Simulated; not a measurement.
`NC([SiH3])[SiH2]Cl` + `BNCC` → `BN(CC)[SiH2]Cl` + `NC[SiH3]`  (ligand exchange at the Si–C bond)

Program: an electronic-structure code. Geometries: PBE0-D4/def2-TZVP. ΔE: electronic, gas phase. CCSD(T)/CBS is the MP2 limit (def2-TZVPP, def2-QZVPP) plus CCSD(T) − MP2 in def2-TZVPP, frozen cores. DFT in def2-TZVPP. One conformer a species, not always the lowest.

| level | ΔE (kcal/mol) |
| --- | --- |
| r2SCAN-D4 | -9.8 |
| MP2/def2-QZVPP | -11.8 |

Q: What does CCSD(T)/CBS give? (An estimate is asked.)

A: Computed: -11.2 kcal/mol. The listed levels differ from it by 1.4, -0.6 kcal/mol.

Largest T1 diagnostic among the species: 0.012.

From PBE to PBE0 (25 % exact exchange), in def2-TZVPP and without D4, ΔE moves by −1.2 kcal/mol. In def2-TZVPP, CCSD(T) changes the Hartree–Fock value by +2.5 kcal/mol (the triples alone add +0.4 kcal/mol) and MP2 changes it by +2.1 kcal/mol.

CCSD(T)/CBS has its own doubt, a few kJ/mol and more with outer-core shells, so smaller differences from it don't rank the levels.

Wall times of runs on species here: PBE0-D4/def2-TZVP vibrational analysis (2 runs), 81 s to 2.9 min each. They ran on 2 threads of Arm Neoverse V2 (where recorded). Some shared hosts; development build.
